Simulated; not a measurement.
Values are calculated unless marked as measured or tabulated.
Spin polarisation of the 5f11 shell in Es+. Start: [Rn] 5f(up 5.5, down 5.5) 7s(up 0.5, down 0.5); electrons of 5f are moved from spin down to spin up, other shells keep equal spins. Level of theory: scalar-relativistic Kohn-Sham, PBE, spin-polarised, spherical densities, point nucleus (a radial shooting solver on a logarithmic mesh with Libxc functionals).

moment (Bohr magnetons) = 0: E - E(0) (eV) 0.000; e(5f up) (eV) -11.256; e(5f down) (eV) -11.256; 7s down minus up (eV) 0.000; 6p down minus up (eV) 0.000
moment (Bohr magnetons) = 0.75: E - E(0) (eV) -0.079; e(5f up) (eV) -11.463; e(5f down) (eV) -11.040; 7s down minus up (eV) 0.046; 6p down minus up (eV) 0.272
moment (Bohr magnetons) = 1.5: E - E(0) (eV) -0.317; e(5f up) (eV) -11.660; e(5f down) (eV) -10.813; 7s down minus up (eV) 0.093; 6p down minus up (eV) 0.544
moment (Bohr magnetons) = 2.25: E - E(0) (eV) -0.714; e(5f up) (eV) -11.847; e(5f down) (eV) -10.577; 7s down minus up (eV) 0.140; 6p down minus up (eV) 0.817
moment (Bohr magnetons) = 3: E - E(0) (eV) -1.269; e(5f up) (eV) -12.024; e(5f down) (eV) -10.331; 7s down minus up (eV) 0.187; 6p down minus up (eV) 1.090

At moment 3 the spin-polarisation energy is -1.269 eV and the 5f exchange splitting 1.693 eV, that is 0.564 eV per Bohr magneton; E = -I m^2/4 would give I = 0.564 eV.

Run times: 5 timed runs behind this needed 0.38 s of wall time each, on one thread (processor not recorded).
